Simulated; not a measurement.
calcium atom (Ca), singlet; SVWN5/6-311G**.

This input is right and runs as meant.

The program was given this input:
Input:
```yaml
crystal:
  periodic: [false, false, false]
  atoms:
    - {symbol: Ca, position_ang: [0.00000000, 0.00000000, 0.00000000]}
basis:
  gaussian:
    orbitals: 6-311G__.json
hamiltonian:
  xc: {name: SVWN5}
```
The basis file holds 6-311G** in the JSON format of the Basis Set Exchange.

It converges to -675.72148 Eh.

Edit:
```diff
 crystal:
-  periodic: [false, false, false]
+  periodic: [true, true, true]
   atoms:
```

Problem. What happens when this is run?

Solution. periodic was left true beside a Gaussian basis. The program stops before any SCF cycle: `Error: YAML parse error: error: line 2 column 3: crystal: missing field 'lattice' (a structure is typed as 'lattice' and 'atoms', a molecule's as 'atoms' in Å alone, or read from a run's directory, 'checkpoint')`.

Edit:
```diff
 crystal:
-  periodic: [false, false, false]
   atoms:
```

Problem. What does the program do after this edit?

Solution. periodic was left out. The program stops before any SCF cycle: `Error: YAML parse error: error: line 2 column 3: crystal: missing field 'lattice' (a structure is typed as 'lattice' and 'atoms', a molecule's as 'atoms' in Å alone, or read from a run's directory, 'checkpoint')`.

Edit:
```diff
   xc: {name: SVWN5}
+total_charge: 1
```

Problem. Predict the outcome of the edited job.

Solution. The charge was typed as 1. The run ends without an error, but with the wrong result: -675.49251 Eh against -675.72148 Eh for the correct input (143.7 kcal/mol). Signs: <S^2> 0.75 in place of 0.00.
